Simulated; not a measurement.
Reactions of CH$_{8}$GeSSi, SMILES `[SiH3][CH2][GeH2][SH]`.

Isolated molecules relaxed with PBE0-D4/def2-TZVP; ΔE leaves out vibrations. CCSD(T)/CBS adds triple-zeta CCSD(T) − MP2 to the extrapolated MP2 energy (def2 sets, frozen cores). This one scheme is used for every species. Functionals use def2-TZVPP. Open shells (•) are unrestricted, without spin–orbit coupling. def2 core potentials past Kr. For Ge, In, Sb outer-core shells are correlated without core-valence functions, which leaves a few kJ/mol of doubt a bond. Scalar relativity is left out up to krypton. One conformer a species, not always the lowest.

```tsv
reaction	CCSD(T)/CBS(def2) (kJ/mol)
`[SiH3][CH2][GeH2][SH]` → `[CH2][SiH3]`• + `[SH][GeH2]`•	347
`[SiH3][CH2][GeH2][SH]` → `CS[SiH2][GeH3]`	21
`[SiH3][CH2][GeH2][SH]` + BH₃ → `[BH2][GeH2][CH2][SiH3]` + H₂S	?
`[SiH3][CH2][GeH2][SH]` + `OC(F)[SiH3]` → `FC([SiH3])O[SiH3]` + `[CH3][GeH2][SH]`	-78
`[SiH3][CH2][GeH2][SH]` + `[OH][In]([F])[F]` → `[F][In]([F])[O][SiH3]` + `[CH3][GeH2][SH]`	?
`[SiH3][CH2][GeH2][SH]` + HCl → `[SiH3][CH2][GeH2][Cl]` + H₂S	-29
`[SiH3][CH2][GeH2][SH]` + H₂O → `[OH][GeH2][SH]` + `C[SiH3]`	-32
`[SiH3][CH2][GeH2][SH]` + HCl → `[SH][GeH2][Cl]` + `C[SiH3]`	-76
`[SiH3][CH2][GeH2][SH]` + `BC(=C)C` → `[CH3][GeH2][SH]` + `BC(=C)C[SiH3]`	?
`[SiH3][CH2][GeH2][SH]` + `[NH2][SbH2]` → `[SiH3][NH][SbH2]` + `[CH3][GeH2][SH]`	-54
```

(1) Fill in the missing values. (Estimate.)

Largest T1 diagnostic: 0.018, for `[OH][In]([F])[F]`.

## Answers

(1) The calculation gave: `[SiH3][CH2][GeH2][SH]` + BH₃ → `[BH2][GeH2][CH2][SiH3]` + H₂S: +55.4 kJ/mol; `[SiH3][CH2][GeH2][SH]` + `[OH][In]([F])[F]` → `[F][In]([F])[O][SiH3]` + `[CH3][GeH2][SH]`: -93.3 kJ/mol; `[SiH3][CH2][GeH2][SH]` + `BC(=C)C` → `[CH3][GeH2][SH]` + `BC(=C)C[SiH3]`: +7.2 kJ/mol.

Wall-clock times of runs on species here (2 to 14 atoms): PBE0-D4/def2-TZVPP single point (22 runs), 0.2 to 4.2 s each; PBE0-D4/def2-TZVP vibrational analysis (18 runs), 0.8 s to 3.2 min each. They ran on 2 to 4 threads of various AMD EPYC, Arm Neoverse and Intel Xeon processors (where recorded). Some hosts were shared with other jobs. The program was a development build.
